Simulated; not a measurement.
All-electron atom: Sn18+ in [Ar] 3d10 4s2 4p1 4d1 (not the ground configuration).

All-electron calculation, scalar-relativistic Kohn-Sham, r2SCAN, spin-polarised, spherical densities, finite nucleus; open shells are filled with parallel spins first (spin-orbit coupling, left out, can overturn this in heavy ions); meta-GGA in the generalised Kohn-Sham scheme; Fermi nuclear charge, rms radius 4.6519 fm. Program: a radial shooting solver on a logarithmic mesh with Libxc functionals.

Energy parts (hartree):
| part | energy |
|---|---|
| total | -6044.44929 |
| kinetic | 6316.86873 |
| electron-nucleus | -14031.36585 |
| Hartree | 1818.53546 |
| exchange-correlation | -148.48762 |

Orbitals (lengths in bohr, moments of r in powers of bohr; r(90%) holds 90 % of the orbital's charge):
| orbital | occ. | eigenvalue (hartree) | r(90%) |
|---|---|---|---|
| 1s up | 1 | -1086.357 | 0.0522 |
| 1s down | 1 | -1086.334 | 0.0522 |
| 2s up | 1 | -179.6661 | 0.194 |
| 2s down | 1 | -179.6319 | 0.194 |
| 2p up | 3 | -163.0602 | 0.178 |
| 2p down | 3 | -163.0218 | 0.178 |
| 3s up | 1 | -48.47206 | 0.492 |
| 3s down | 1 | -48.44729 | 0.492 |
| 3p up | 3 | -42.99125 | 0.499 |
| 3p down | 3 | -42.95724 | 0.499 |
| 3d up | 5 | -34.65023 | 0.484 |
| 3d down | 5 | -34.60233 | 0.483 |
| 4s up | 1 | -19.92403 | 1.03 |
| 4s down | 1 | -19.63656 | 1.03 |
| 4p up | 1 | -18.00252 | 1.08 |
| 4p down | 0 | -17.71257 | 1.08 |
| 4d up | 1 | -15.09920 | 1.14 |
| 4d down | 0 | -14.80286 | 1.13 |
| 5s up | 0 | -10.59430 | 1.80 |
| 5s down | 0 | -10.08410 | 1.77 |
| 5p up | 0 | -9.76994 | 1.89 |
| 5p down | 0 | -9.17846 | 1.87 |

The highest occupied level is 4d up at -410.87 eV. The configuration is held as typed, so some empty levels lie below it. The electron density at the nucleus is 1.968e+05 e/bohr^3 (large components only).

Run time: the calculation behind this took 0.16 s of wall time on one thread (processor not recorded).
